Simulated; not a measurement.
The numbers below are computed, except where a source is named.
Correlation energies from several functionals, in hartree. Species: U13+ [Xe] 4f14 5d10 6s1; H 1s1; As [Ar] 3d10 4s2 4p3; Mn+ [Ar] 3d5 4s1; Hg [Hg]. Level of theory: non-relativistic Kohn-Sham, exchange-only LDA, spin-polarised, spherical densities, point nucleus (a radial shooting solver on a logarithmic mesh with Libxc functionals). Every spin shell is full or empty, so the densities are truly spherical. Functionals are evaluated on that one density, not self-consistently.

functional     U13+           H       As       Mn+       Hg
PW92        -8.9164   -0.021565  -2.9243   -1.9950  -8.3188
PZ          -8.9291   -0.021704  -2.9187   -1.9834  -8.3257
Wigner      -4.3258           0  -1.6696   -1.1254  -4.3252
Chachiyo    -8.8335   -0.021607  -2.8794   -1.9565  -8.2271
PW91        -5.5845  -0.0062563  -1.6886   -1.1055  -5.2536
AM05        -8.4303   -0.018837  -2.6992   -1.8302  -7.8373
OP (B88)    -4.4415           0  -1.4948  -0.99759  -4.2538
revTPSS     -5.2131           0  -1.5824   -1.0307  -4.9400
SCAN        -5.1823           0  -1.5683   -1.0178  -4.9435
r2SCAN      -5.1964           0  -1.5795   -1.0260  -4.9593
B95         -6.6046           0  -1.8563   -1.1952  -6.0705
Tao-Mo      -5.0795           0  -1.4829  -0.95258  -4.7892

Run times: 5 timed runs behind this needed 0.06 to 0.33 s of wall time each (median 0.2 s), on one thread (processor not recorded).
